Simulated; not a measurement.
Species: Am. Configuration: [Rn] 5f7 7s2. Calculated with a radial shooting solver on a logarithmic mesh with Libxc functionals: scalar-relativistic Kohn-Sham, LDA (Slater exchange, VWN5 correlation), spin-polarised, spherical densities, finite nucleus; open shells are filled with parallel spins first (spin-orbit coupling, left out, can overturn this in heavy ions); Fermi nuclear charge, rms radius 5.9048 fm.

Unscreened Slater integrals over Kohn-Sham orbitals (eV). They are taken over the spin-up orbitals.

| integral | value |
|---|---|
| F0(5f,5f) | 18.784 |
| F2(5f,5f) | 9.1015 |
| F4(5f,5f) | 5.8698 |
| F6(5f,5f) | 4.2839 |
| F0(5f,7s) | 7.8553 |
| G3(5f,7s) | 0.49674 |
| F0(5f,6p) | 15.611 |
| F2(5f,6p) | 7.0189 |
| G2(5f,6p) | 4.9291 |
| G4(5f,6p) | 3.5672 |
| F0(5f,6s) | 18.026 |
| G3(5f,6s) | 5.8255 |
| F0(7s,7s) | 6.1902 |
| F0(7s,6p) | 7.6815 |
| G1(7s,6p) | 0.72049 |
| F0(7s,6s) | 7.8441 |
| G0(7s,6s) | 0.27152 |
| F0(6p,6p) | 14.133 |
| F2(6p,6p) | 7.6862 |
| F0(6p,6s) | 15.549 |
| G1(6p,6s) | 9.5449 |
| F0(6s,6s) | 17.701 |

Derived for the open shells (J is the average intra-shell exchange parameter used in DFT+U). 5f: F4/F2 = 0.645, F6/F2 = 0.471, J = (286 F2 + 195 F4 + 250 F6)/6435 = 0.7488 eV.

Timing: the run behind this took 0.33 s of wall time on one thread (processor not recorded).
